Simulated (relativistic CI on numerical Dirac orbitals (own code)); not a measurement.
**Mt⁶³⁺: sensitivity of the levels to the model**

Base calculation: Dirac-Coulomb-Breit CI, KLI orbitals optimised for each configuration, a model potential for QED, unscaled Slater integrals.

CI space (outside the closed core [Ar] 3d10): 4s²4p⁶4d¹⁰, 4s²4p⁶4d⁹4f, 4s²4p⁵4d¹⁰4f, 4s4p⁶4d¹⁰4f, 4s²4p⁶4d⁹5s, 4s²4p⁶4d⁹5p, 4s²4p⁶4d⁹5d, 4s²4p⁵4d¹⁰5s, 4p⁶4d¹⁰4f², 4p⁶4d⁹4f³, 4p⁵4d¹⁰4f³, 4p⁶4d⁹4f²5s, 4p⁶4d⁹4f²5p, 4p⁶4d⁹4f²5d. Double excitations out of closed p, d and f shells are left out; levels of such configurations are missing from the list, as are those of other unlisted configurations, and high levels can miss mixing partners. These lack a partner that the ground configuration has and come out too high: 4s²4p⁵4d¹⁰5s.

The lowest level and the first level of each name with at least 55 % of one term (blank where a level has no safe partner in the second run):

```csv
Level,Base (eV),Shift (eV)
4s²4p⁶4d¹⁰ ¹S0,0.00,0.00
4s²4p⁶4d⁹4f ³P°0,361.49,-0.39
4s²4p⁶4d⁹4f ³P°1,368.19,-0.39
4s²4p⁶4d⁹4f ³H°6,410.78,-0.39
4s²4p⁶4d⁹4f ³F°4,419.93,-0.39
4s²4p⁶4d⁹4f ³G°5,422.92,-0.39
4s²4p⁶4d⁹4f ³H°4,501.94,-0.39
4s²4p⁶4d⁹4f ³G°3,515.02,-0.39
4s²4p⁶4d⁹4f ¹P°1,555.96,-0.41
4s²4p⁵4d¹⁰4f ³D1,845.61,-0.69
4s²4p⁵4d¹⁰4f ³G5,890.47,-0.70
4s²4p⁵4d¹⁰4f ³F4,901.98,-0.70
4s²4p⁵4d¹⁰4f ¹D2,903.40,-0.70
4s²4p⁶4d⁹5s ³D3,1168.72,-0.90
4s²4p⁶4d⁹5s ¹D2,1171.01,-0.89
4s²4p⁶4d⁹5s ³D1,1299.88,-0.76
4s²4p⁶4d⁹5s ³D2,1301.25,-0.75
4s²4p⁶4d⁹5p ³F°2,1407.46,-0.83
4s²4p⁶4d⁹5p ³F°4,1584.03,-0.76
4s²4p⁶4d⁹5p ¹P°1,1584.50,-0.75
4s²4p⁵4d¹⁰4f ³G3,1586.87,-0.72
4s²4p⁶4d⁹5p ³D°3,1589.22,-0.73
```

At this charge energies of transitions that change n are usually good to better than 1 %, and those within a shell (Δn = 0) to a few per cent.

Task: One thing was changed in a second run, which moved the levels as shown. Which?
A. configuration mixing switched off
B. Breit term removed
C. one mean potential for all configurations
D. non-relativistic limit
E. QED terms removed

Result: C. One mean potential for all configurations. One potential for all configurations removes the relaxation of the orbitals, which moves whole configurations and changes the integrals a little.

LS names give the leading component of a level, which can be under half, so a name can repeat, a term be missing and a line seem to break the LS rules.

Timing: of two timed runs behind this, the shorter took 2.8 s of wall time and the longer 3.4 s, on one thread of Arm Neoverse N1. The hosts were shared, so the times are rough.
